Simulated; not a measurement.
An input meant for TlH2⁻ (charge -1, singlet; atoms displaced at random, 0.15 Å in each coordinate).

```yaml
crystal:
  periodic: [false, false, false]
  atoms:
    - {symbol: Tl, position_ang: [0.571071, -0.291866, -0.120217]}
    - {symbol: H, position_ang: [-0.414300, -0.434516, 1.583202]}
    - {symbol: H, position_ang: [0.088895, 0.802236, -1.292249]}
basis:
  gaussian: {orbitals: def2-SVPD}
total_charge: -1
hamiltonian: {xc: {name: HF}}
correlation: {method: mp2, frozen_orbitals: {Tl: 9}}
scf: {omitted_lower_state_checks: [starts]}
output: {forces: true}
```

```sh
$ dft run in.yaml --threads 4 --pin off --events-out ev --progress --plain --max-ram 3916MiB
```

Question: Predict how the program answers.

Answer: The input was rejected before any iteration. Frozen orbitals are typed for one element alone, and the program wants a count for each (the count typed has to fit that element's core, too).
```
Functional definition: HF
Error: "frozen_orbitals" has no count for H
```

Run time: the run behind this (3 atoms in its input) lasted 0.05 s of wall time on 4 threads of Intel Xeon at 2.8 GHz. The host was shared, and the program was a development build.
